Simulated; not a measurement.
A set of 12 reactions (substitution), with CCSD(T)/CBS values in kJ/mol:

```
                                                                                         reaction     ΔE
`[CH3][Ge]([CH3])([F])[Cl]` + `[OH][Al]([OH])[OH]` → `C[O][Al]([OH])[OH]` + `[CH3][GeH]([F])[Cl]`  113.1
                                      `COB(C)F` + `F[SiH2]N[SiH3]` → `CN([SiH3])[SiH2]F` + `COBF`   87.3
                                                     `N=C=[CH][GaH2]` + NH₃ → `N=C=CN` + `[GaH3]`  137.8
                                  `C=C[NH][GeH3]` + `[OH][InH2]` → `C=C[O][InH2]` + `[NH2][GeH3]`   13.5
                                               `O[Si](O)(O)CF` + `N#CO` → `N#COCF` + `O[SiH](O)O`   40.5
                                              `Cc1ccno1` + `CC(=N)Cl` → `C/N=C(/C)Cl` + `c1cnoc1`   42.7
                                                 `CC[O][AlH2]` + `C#CO` → `C#COCC` + `[OH][AlH2]`  -21.8
                                                           `C=C/C=C\O` + HCl → `O/C=C\Cl` + `C=C`   43.9
                                                         `O=COCC1CO1` + HCl → `ClCC1CO1` + `O=CO`  -14.9
                                     `OC[SiH2][SiH2]O` + `B[AsH2]` → `B[AsH]CO` + `O[SiH2][SiH3]`   13.7
                                       `O=COCC1CO1` + `[NH2][GeH3]` → `O=C[NH][GeH3]` + `OCC1CO1`  -18.6
                                                     `C/C=C(\O)C=O` + HBr → `C/C=C(\O)Br` + `C=O`   54.2
```

Isolated molecules relaxed with PBE0-D4/def2-TZVP; ΔE leaves out vibrations. CCSD(T)/CBS is the MP2 limit (def2-TZVPP, def2-QZVPP) plus CCSD(T) − MP2 in def2-TZVPP, frozen cores. This one scheme is used for every species. Double bonds are as drawn, so ΔE can hold a change between cis and trans. Functionals use def2-TZVPP. B3LYP here is the variant with VWN-RPA as its local correlation; programs differ in this. def2 core potentials past Kr. For As, Br, Ga, Ge, In outer-core shells are correlated without core-valence functions, which leaves a few kJ/mol of doubt a bond. Scalar relativity is left out up to krypton. One conformer a species, not always the lowest.

(1) Give the mean, mean absolute and largest difference (level minus CCSD(T)/CBS, kJ/mol) for: PBE-D4, B3LYP-D4, ωB97X-V, B2PLYP, PBE, r2SCAN, PBE0, B3LYP, SCS-MP2/def2-TZVPP, CCSD(T)/def2-TZVPP, MP2/def2-QZVPP, SCS-MP2/def2-QZVPP, HF/CBS(def2), MP2/CBS(def2). (Best estimate.)

The largest T1 diagnostic in the set is 0.017, for `[OH][InH2]` (customary mark 0.02).

CCSD(T)/CBS is a level of theory with its own doubt, and the functionals carry their triple-zeta basis error, so these figures describe this set and don't rank the functionals.

Results:

(1) The program gave:
```
             level  mean  mean absolute  largest
            PBE-D4  -1.4            3.9    -10.9
          B3LYP-D4  -1.6            3.5    -11.8
           ωB97X-V  -2.1            3.9    -14.4
            B2PLYP  -1.6            2.4     -8.1
               PBE  -2.1            4.3    -12.7
            r2SCAN   0.7            3.0     11.4
              PBE0  -1.1            4.1    -11.6
             B3LYP  -2.6            4.6    -15.4
SCS-MP2/def2-TZVPP  -2.1            2.8     -8.5
CCSD(T)/def2-TZVPP  -0.7            2.3     -5.1
    MP2/def2-QZVPP   0.7            3.7     11.4
SCS-MP2/def2-QZVPP  -1.7            2.4     -5.6
      HF/CBS(def2)  -4.1            7.0    -23.7
     MP2/CBS(def2)   1.0            4.1     13.5
```

Wall times of runs on species here (2 to 13 atoms): PBE-D4/def2-TZVPP single point (45 runs), 0.25 to 4 s each on 2 to 4 threads, plus one NVIDIA H100 GPU for one of the runs; B3LYP-D4/def2-TZVPP single point (45 runs), 0.25 to 9.5 s each on 2 to 4 threads, plus one NVIDIA H100 GPU for one of the runs; wB97X-V/def2-TZVPP single point (45 runs), 0.6 to 13 s each on 2 to 4 threads, plus one NVIDIA H100 GPU for one of the runs; CCSD(T)/def2-QZVPP single point (15 runs), 0.95 s to 8 min each on 2 to 4 threads, plus one NVIDIA H100 GPU for 7 of the runs; PBE0-D4/def2-TZVP relaxation (45 runs), 0.65 to 63 s each on 2 to 4 threads, plus one NVIDIA H100 GPU for 5 of the runs; PBE0-D4/def2-TZVP vibrational analysis (36 runs), 1.5 s to 3.7 min each on 2 to 4 threads, plus one NVIDIA H100 GPU for 2 of the runs. They ran on various AMD EPYC, Arm Neoverse and Intel Xeon processors (where recorded). Some hosts and some GPUs were shared, and the program was a development build.
